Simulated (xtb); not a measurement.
C$_{4}$H$_{12}$N$_{2}$Sb (SMILES C[N](C)[Sb][N](C)C), doublet, at a GFN2-xTB geometry (the spin is typed, not shown lowest); GFN1-xTB (xtb).

Here is a job for xtb.
```
$ xtb mol.xyz --gfn 1 --chrg 0 --uhf 1 --json

# file mol.xyz
19

Sb     0.23764680    -0.09261147     0.77843802
N     -0.52305611     1.56822298    -0.16899013
C     -0.73621053     1.60312201    -1.58608888
C     -0.18680246     2.84829050     0.38618458
H     -1.57698239     2.26545250    -1.81429636
H      0.14248226     1.97216852    -2.13270682
H     -0.97408735     0.59766838    -1.92268459
H      0.72834947     3.26937282    -0.05140883
H     -1.00165608     3.55544295     0.20457249
H     -0.04366713     2.75342243     1.46142684
N     -0.20021421    -1.32754175    -0.84810534
C     -0.78307819    -2.59928286    -0.49728625
C      0.87981648    -1.50517900    -1.79027345
H     -1.21864367    -3.05064239    -1.39312358
H     -0.05339321    -3.31042188    -0.08556942
H     -1.57529242    -2.44540605     0.23285111
H      1.65872818    -2.18868820    -1.42397002
H      0.48088329    -1.92113436    -2.72027085
H      1.33383221    -0.54052244    -2.01070625
```

Task: Predict the main parts of the log of this xtb run.

Result: 
```
   ID    Z sym.   atoms
    1   51 Sb     1
    2    7 N      2, 11
    3    6 C      3, 4, 12, 13
    4    1 H      5-10, 14-19

           -------------------------------------------------
          |                Calculation Setup                |
           -------------------------------------------------

           -------------------------------------------------
          |                 G F N 1 - x T B                 |
           -------------------------------------------------

          ...................................................
          :                      SETUP                      :
          :.................................................:
          :  # basis functions                  58          :
          :  # atomic orbitals                  57          :
          :  # shells                           39          :
          :  # electrons                        43          :
          :  # halogen bonds                     0          :
          :  max. iterations                   250          :
          :  Hamiltonian                  GFN1-xTB          :
          :  restarted?                      false          :
          :  GBSA solvation                  false          :
          :  PC potential                    false          :
          :  electronic temp.          300.0000000     K    :
          :  accuracy                    1.0000000          :
          :  -> integral cutoff          0.2500000E+02      :
          :  -> integral neglect         0.1000000E-07      :
          :  -> SCF convergence          0.1000000E-05 Eh   :
          :  -> wf. convergence          0.2000000E-04 e    :
          :  Broyden damping             0.4000000          :
          :  net charge                          0          :
          :  unpaired electrons                  1          :
          ...................................................

 iter      E             dE          RMSdq      gap      omega  full diag
   1    -23.9620162 -0.239620E+02  0.690E+00    2.69       0.0  T
   2    -23.9815302 -0.195140E-01  0.445E+00    2.71       1.0  T
   3    -23.6856292  0.295901E+00  0.339E+00    2.35       1.0  T
   4    -23.9933254 -0.307696E+00  0.545E-01    2.77       1.0  T
   5    -23.9978116 -0.448616E-02  0.105E-01    2.77       1.0  T
   6    -23.9980486 -0.237015E-03  0.135E-02    2.77       1.7  T
   7    -23.9980504 -0.175737E-05  0.412E-03    2.77       5.6  T
[...]
         :: total energy             -23.761752104677 Eh    ::
[...]
    13C     0.06213 -0.02568   0.991  2.947  0.000
    14H     0.01625  0.07803   0.984  0.000  0.000
    15H     0.00080  0.06083   0.999  0.000  0.000
    16H     0.00757  0.07070   0.992  0.000  0.000
    17H    -0.00007  0.06001   1.000  0.000  0.000
    18H     0.01406  0.07568   0.986  0.000  0.000
    19H     0.01025  0.07405   0.990  0.000  0.000

Wiberg/Mayer (AO) data.
largest (>0.10) Wiberg bond orders for each atom

 ---------------------------------------------------------------------------
     #   Z sym  total        # sym  WBO       # sym  WBO       # sym  WBO
 ---------------------------------------------------------------------------
     1  51 Sb   2.223 --     2 N    1.154    11 N    1.030
     2   7 N    3.213 --     1 Sb   1.154     4 C    0.999     3 C    0.994
     3   6 C    3.973 --     2 N    0.994     7 H    0.985     5 H    0.983
                             6 H    0.983
     4   6 C    3.980 --     2 N    0.999    10 H    0.991     9 H    0.985
                             8 H    0.985
     5   1 H    1.013 --     3 C    0.983
     6   1 H    1.008 --     3 C    0.983
     7   1 H    1.021 --     3 C    0.985
     8   1 H    1.009 --     4 C    0.985
     9   1 H    1.013 --     4 C    0.985
    10   1 H    1.011 --     4 C    0.991
    11   7 N    3.133 --     1 Sb   1.030    12 C    1.002    13 C    0.998
    12   6 C    3.982 --    11 N    1.002    16 H    0.990    15 H    0.989
                            14 H    0.985
    13   6 C    3.982 --    11 N    0.998    19 H    0.990    17 H    0.988
                            18 H    0.986
    14   1 H    1.014 --    12 C    0.985
    15   1 H    1.008 --    12 C    0.989
    16   1 H    1.020 --    12 C    0.990
    17   1 H    1.011 --    13 C    0.988
    18   1 H    1.014 --    13 C    0.986
    19   1 H    1.018 --    13 C    0.990
 ---------------------------------------------------------------------------

Topologies differ in total number of bonds
Writing topology from bond orders to xtbtopo.mol

 dipole moment from electron density (au)
     X       Y       Z
   0.6751  -0.0275   0.1673  total (Debye):    1.769

           -------------------------------------------------
          | TOTAL ENERGY              -23.761752104677 Eh   |
          | GRADIENT NORM               0.028732539234 Eh/α |
          | HOMO-LUMO GAP               2.769671295661 eV   |
           -------------------------------------------------

normal termination of xtb
```
